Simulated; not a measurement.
`CO[SiH](Cl)C#N` + NH₃ → `CO[SiH](N)Cl` + `C#N`  (ligand exchange at the Si–C bond)

Program: an electronic-structure code. Geometries: PBE0-D4/def2-TZVP. ΔE: electronic, gas phase. CCSD(T)/CBS adds triple-zeta CCSD(T) − MP2 to the extrapolated MP2 energy (def2 sets, frozen cores). This one scheme is used for every species. Functionals use def2-TZVPP. B3LYP here is the variant with VWN-RPA as its local correlation; programs differ in this. HSE06 is defined as in plane-wave codes. One conformer a species, not always the lowest.

```csv
level,ΔE (kJ/mol),difference from CCSD(T)/CBS
LDA (SPW92),-32.7,-5.5
PBE-D4,-22.3,4.9
revPBE-D4,-22.1,5.1
BLYP-D4,-23.5,3.7
r2SCAN-D4,-26.8,0.4
B97M-V,-26.1,1.1
PBE0-D4,-25.8,1.4
B3LYP-D4,-26.5,0.7
r2SCANh-D4,-27.9,-0.7
r2SCAN0-D4,-29.6,-2.4
HSE06-D4,-25.5,1.7
BHLYP-D4,-30.0,-2.8
CAM-B3LYP-D4,-30.9,-3.7
ωB97X-V,-28.5,-1.3
ωB97M-V,-29.4,-2.2
B2PLYP,-26.5,0.7
PBE,-22.3,4.9
revPBE,-18.7,8.5
BLYP,-22.7,4.5
r2SCAN,-27.0,0.2
PBE0,-26.1,1.1
B3LYP,-26.5,0.7
r2SCANh,-28.2,-1.0
r2SCAN0,-29.9,-2.7
HSE06,-25.9,1.3
BHLYP,-30.8,-3.6
CAM-B3LYP,-31.4,-4.2
LC-ωPBE,-31.5,-4.3
HF/def2-SVP,-31.1,-3.9
MP2/def2-SVP,-24.7,2.5
CCSD/def2-SVP,-26.3,0.9
HF/def2-TZVPP,-31.8,-4.6
MP2/def2-TZVPP,-25.3,1.9
SCS-MP2/def2-TZVPP,-24.6,2.6
CCSD(T)/def2-TZVPP,-26.0,1.2
HF/def2-QZVPP,-32.1,-4.9
MP2/def2-QZVPP,-26.0,1.2
HF/CBS(def2),-32.1,-4.9
MP2/CBS(def2),-26.4,0.8
CCSD/CBS(def2),-29.0,-1.8
CCSD(T)/CBS,-27.2,0
```

Question: What do rigid-rotor, harmonic-oscillator terms from PBE0-D4/def2-TZVP frequencies (298.15 K, 1 bar) make of the CCSD(T)/CBS value? (Estimate.)

Answer: Computed: ΔZPE = -2.3 kJ/mol, ΔH = -30.5 kJ/mol, ΔS = 3 J/(mol·K), ΔG = -31.3 kJ/mol.

Largest T1 diagnostic among the species: 0.014.

From BLYP to BHLYP (50 % exact exchange), in def2-TZVPP and without D4, ΔE moves by −8.0 kJ/mol. Leaving LDA and LC-ωPBE aside and taking each functional with its dispersion term where it has one, the values spread over 8.9 kJ/mol, from CAM-B3LYP-D4 to revPBE-D4. LDA lies −10.3 kJ/mol from PBE without D4. In def2-TZVPP, CCSD(T) changes the Hartree–Fock value by +5.9 kJ/mol (the triples alone add +1.8 kJ/mol) and MP2 changes it by +6.6 kJ/mol.

CCSD(T)/CBS has its own doubt, a few kJ/mol and more with outer-core shells, so smaller differences from it don't rank the levels.

Wall-clock times of runs on species here (3 to 11 atoms): BLYP-D4/def2-TZVPP single point (4 runs), 0.3 to 2.4 s each on 2 to 4 threads; LC-wPBE/def2-TZVPP single point (2 runs), 0.75 to 3.1 s each on 2 to 4 threads; B3LYP-D4/def2-TZVPP single point (4 runs), 0.35 to 6 s each on 2 to 4 threads; r2SCANh-D4/def2-TZVPP single point (4 runs), 0.65 to 6.5 s each on 2 to 4 threads; CCSD(T)/def2-QZVPP single point (2 runs), 3.6 to 10 s each on 2 threads; CCSD(T)/def2-TZVPP single point (4 runs), 0.6 s to 3.8 min each on 2 to 4 threads. They ran on AMD EPYC 7R13 or Arm Neoverse V1 (where recorded). Some hosts were shared with other jobs. The program was a development build.
